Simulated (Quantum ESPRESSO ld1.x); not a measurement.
U II, configuration [Rn] 5f3 7s2. All-electron calculation, scalar-relativistic Kohn-Sham, LDA (Slater exchange, Perdew-Zunger correlation), spin-polarised, spherical densities, point nucleus; open shells are filled with parallel spins first. Program: ld1.x of Quantum ESPRESSO 7.5.

Unscreened Slater integrals over Kohn-Sham orbitals (hartree). They are taken over the spin-up orbitals.

| integral | value |
|---|---|
| F0(7s,7s) | 0.24735 |
| F0(7s,5f) | 0.30791 |
| G3(7s,5f) | 0.024096 |
| F0(7s,6p) | 0.30027 |
| G1(7s,6p) | 0.031385 |
| F0(7s,6s) | 0.30773 |
| G0(7s,6s) | 0.013302 |
| F0(5f,5f) | 0.63367 |
| F2(5f,5f) | 0.30976 |
| F4(5f,5f) | 0.19992 |
| F6(5f,5f) | 0.14586 |
| F0(5f,6p) | 0.54451 |
| F2(5f,6p) | 0.25297 |
| G2(5f,6p) | 0.18432 |
| G4(5f,6p) | 0.13328 |
| F0(5f,6s) | 0.61840 |
| G3(5f,6s) | 0.20783 |
| F0(6p,6p) | 0.49975 |
| F2(6p,6p) | 0.27304 |
| F0(6p,6s) | 0.54561 |
| G1(6p,6s) | 0.33963 |
| F0(6s,6s) | 0.61356 |

Derived for the open shells (J is the average intra-shell exchange parameter used in DFT+U). 5f: F4/F2 = 0.645, F6/F2 = 0.471, J = (286 F2 + 195 F4 + 250 F6)/6435 = 0.02549 hartree.

Time and hardware: the run behind this took 0.99 s (wall time) on one thread (processor not recorded).
